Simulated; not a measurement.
All-electron atom: Xe in [Xe]. Method: scalar-relativistic Kohn-Sham, PBE, spin-polarised, spherical densities, point nucleus; computed with a radial shooting solver on a logarithmic mesh with Libxc functionals.

Unscreened Slater integrals over Kohn-Sham orbitals (eV). They are taken over the spin-up orbitals.

integral     value
F0(5p,5p)   10.640
F2(5p,5p)   5.6269
F0(5p,5s)   11.686
G1(5p,5s)   7.5723
F0(5p,4d)   13.539
F2(5p,4d)   3.5242
G1(5p,4d)   1.0342
G3(5p,4d)  0.96475
F0(5p,4p)   13.714
F2(5p,4p)   3.0445
G0(5p,4p)  0.56351
G2(5p,4p)  0.72243
F0(5s,5s)   13.169
F0(5s,4d)   16.217
G2(5s,4d)   1.8699
F0(5s,4p)   16.503
G1(5s,4p)   1.1201
F0(4d,4d)   28.008
F2(4d,4d)   14.202
F4(4d,4d)   9.4425
F0(4d,4p)   29.790
F2(4d,4p)   15.188
G1(4d,4p)   19.331
G3(4d,4p)   12.006
F0(4p,4p)   31.968
F2(4p,4p)   16.794

The run behind this needed 0.29 s (wall time) on one thread of Arm Neoverse N1. The host was shared, so the time is rough.
